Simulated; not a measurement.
## Gd(HCS2)3 in a box, plane waves

DFT PBE, scalar-relativistic, plane waves, PAW, molecule in a box. The geometry was relaxed with Gaussian bases (B3LYP; Gd lcecp-1-SVP with ECP53, S def2-SVP, C def2-SVP, H def2-SVP).

```yaml
crystal:
  lattice:
    - [15.37, 0.0, 0.0]
    - [0.0, 16.36, 0.0]
    - [0.0, 0.0, 11.83]
  atoms:
    - { symbol: Gd, position: [0.43097137, 0.49993093, 0.49997126], spin: 7.0 }
    - { symbol: S, position: [0.58742615, 0.46539303, 0.61955283] }
    - { symbol: S, position: [0.58742681, 0.53446638, 0.38038884] }
    - { symbol: C, position: [0.63566298, 0.49992971, 0.49997126] }
    - { symbol: H, position: [0.70735394, 0.4999291, 0.49997126] }
    - { symbol: S, position: [0.38458035, 0.6444945, 0.61955283] }
    - { symbol: S, position: [0.32090826, 0.60995844, 0.38038884] }
    - { symbol: C, position: [0.32862655, 0.66647249, 0.49997041] }
    - { symbol: H, position: [0.29278139, 0.72480196, 0.49997041] }
    - { symbol: S, position: [0.32090631, 0.38990465, 0.61955283] }
    - { symbol: S, position: [0.3845784, 0.35536736, 0.38038969] }
    - { symbol: C, position: [0.32862394, 0.33338998, 0.49997126] }
    - { symbol: H, position: [0.29277814, 0.27506112, 0.49997126] }
basis:
  ecutwfc: 420
  ecutrho_ratio: 4
kpoints:
  mp_grid: { grid: [1, 1, 1] }
hamiltonian:
  xc: pbe
scf:
  occupations: { method: gaussian, width: 0.01 }
output:
  forces: true
  eigenvalues: true
  populations: true
  hubbard: { sites: [{ species: Gd, l: f }] }
magnetization:
  spin_polarized: true
```

Command:
```sh
dft run input.yaml --threads 4 --pin off --max-ram 8192MiB --backend cpu --events-out ev --progress --plain --runs-dir out
```
It took 15 s on 4 threads of Arm Neoverse V2, on a shared host, peak memory 2.2 GiB.

(1) How does the SCF go?

(2) Which levels lie next to the highest filled one (eV, counted from it)?

(3) How is the f shell of Gd1 filled?

(4) What forces are left at this geometry, relaxed with Gaussian bases (eV/Å)?

The open shells may stand above their lowest state.

The forces come from the other functional as well as from the basis.

An lcecp potential fixes the number of 4f electrons, so in runs with it no electron can move into or out of that shell.

## Answers

(1) 
```
SCF iter   1: F=—  HF=-15550.623182 eV  |F-HF|=—  |Δ(HF+E_count)|=         —  Δρ=1.02e-2 (↑9.36e-3 ↓1.02e-2)
Mixer restart at iter 1: flushing history
preconditioner: auto → Resta (q_TF=auto, 1.457 Å⁻¹)  ε∞=1.3  [insulator: Δε(μ)=1.626 eV  Ē_g=8.677 eV  σ=0.010 eV  W_gap=1.00  n_s
spin=Collinear: Resta preconditioning applied to the charge; magnetization (m = ρ↑ − ρ↓) channel mixes plain (no charge-response k
SCF iter   2: F=—  HF=-15547.921612 eV  |F-HF|=—  |Δ(HF+E_count)|=    2.70e0  Δρ=5.86e-3 (↑5.66e-3 ↓5.86e-3)
...
SCF iter   8: F=—  HF=-15547.303756 eV  |F-HF|=—  |Δ(HF+E_count)|=   1.91e-4  Δρ=3.06e-5 (↑3.06e-5 ↓2.10e-5)
SCF iter   9: F=—  HF=-15547.303739 eV  |F-HF|=—  |Δ(HF+E_count)|=   1.72e-5  Δρ=7.53e-6 (↑5.41e-6 ↓7.53e-6)
SCF iter  10: F=—  HF=-15547.303736 eV  |F-HF|=—  |Δ(HF+E_count)|=   3.24e-6  Δρ=4.87e-6 (↑3.79e-6 ↓4.87e-6)
SCF iter  11: F=—  HF=-15547.303736 eV  |F-HF|=—  |Δ(HF+E_count)|=   4.59e-7  Δρ=1.39e-6 (↑1.39e-6 ↓1.05e-6)
SCF iter  12: F=-15547.303736 eV  HF=-15547.303736 eV  |F-HF|=6.76e-8  |Δ(HF+E_count)|=   4.26e-8  Δρ=1.09e-6 (↑5.63e-7 ↓1.09e-6)
```

(2) Filled: -0.19, -0.19, -0.15, -0.15, -0.06, -0.06, -0.05, -0.02, -0.01, 0.00. Empty: 1.97, 2.00, 2.03, 2.03, 2.05, 2.09, 2.09, 2.60.

(3) Natural occupations, full = 1; up: 1.00, 1.00, 1.00, 1.00, 1.00, 1.00, 1.00; down: 0.00, 0.01, 0.01, 0.01, 0.04, 0.04, 0.04; in all 7.15 e.

(4) 
```
Gd   0.01  0.00  0.00
S   -0.11  0.08 -0.22
S   -0.11 -0.08  0.22
C   -0.06  0.00  0.00
H   -0.12  0.00  0.00
S   -0.02 -0.14 -0.22
S    0.13 -0.05  0.22
C    0.03 -0.05  0.00
H    0.06 -0.11  0.00
S    0.13  0.05 -0.22
S   -0.02  0.14  0.22
C    0.03  0.05  0.00
H    0.06  0.11  0.00
```
